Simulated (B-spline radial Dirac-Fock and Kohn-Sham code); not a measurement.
The computed values come from a radial atomic solver: Dirac-Fock (average of configuration) total-energy differences with a finite nucleus, the Breit interaction including its frequency dependence, and self-energy and vacuum-polarisation corrections. Free neutral atoms up to Cf, the lines Kα1, Kβ1, Lα1, Lβ1, Lβ2, Lγ1, Lℓ and Mα1 where both subshells are closed (so no Lα of most 3d metals and no Mα of most lanthanides); Na, Y were not searched.

Q: Zr Kα1 is computed at 15773.4 eV. Which of the searched lines of other elements lie within 135 eV and could overlap it in an energy-dispersive spectrum?

A: Po Lγ1 at 15738.6 eV (-35); Sr Kβ1 at 15832.3 eV (+59); Ac Lβ1 at 15710.4 eV (-63); Cf Lα1 at 15656.4 eV (-117).
